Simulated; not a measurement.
Species: Po+. Configuration: [Xe] 4f14 5d10 6s1.5 6p3 7s0.5 (fractional occupations, a model configuration). All-electron calculation, Dirac Kohn-Sham, PBE, spin-unpolarised, spherical densities, point nucleus; open shells fill j = l - 1/2 first. Program: a radial shooting solver on a logarithmic mesh with Libxc functionals.

Unscreened Slater integrals over Kohn-Sham orbitals (eV). Large and small components are both included. Empty in this configuration: 6d3/2.

integral           value
F0(7s1/2,7s1/2)   4.7297
F0(7s1/2,6p3/2)   5.7189
G1(7s1/2,6p3/2)  0.79793
F0(7s1/2,6p1/2)   5.8123
G1(7s1/2,6p1/2)  0.52498
F0(7s1/2,6s1/2)   5.9274
G0(7s1/2,6s1/2)  0.27796
F0(7s1/2,6d3/2)   4.9260
G2(7s1/2,6d3/2)   2.2621
F0(6p3/2,6p3/2)   9.2153
F2(6p3/2,6p3/2)   4.9966
F0(6p3/2,6p1/2)   9.7228
G2(6p3/2,6p1/2)   5.0909
F0(6p3/2,6s1/2)   10.344
G1(6p3/2,6s1/2)   6.0494
F0(6p3/2,6d3/2)   6.3352
F2(6p3/2,6d3/2)   2.6754
G1(6p3/2,6d3/2)   2.7074
G3(6p3/2,6d3/2)   1.6696
F0(6p1/2,6p1/2)   10.358
F0(6p1/2,6s1/2)   11.163
G1(6p1/2,6s1/2)   7.4530
F0(6p1/2,6d3/2)   6.4591
G1(6p1/2,6d3/2)   2.1020
F0(6s1/2,6s1/2)   12.249
F0(6s1/2,6d3/2)   6.5949
G2(6s1/2,6d3/2)  0.99961
F0(6d3/2,6d3/2)   5.2186
F2(6d3/2,6d3/2)   2.7224

The calculation behind this took 0.2 s on one thread of Arm Neoverse V2. The host was shared with other jobs, which can slow a run.
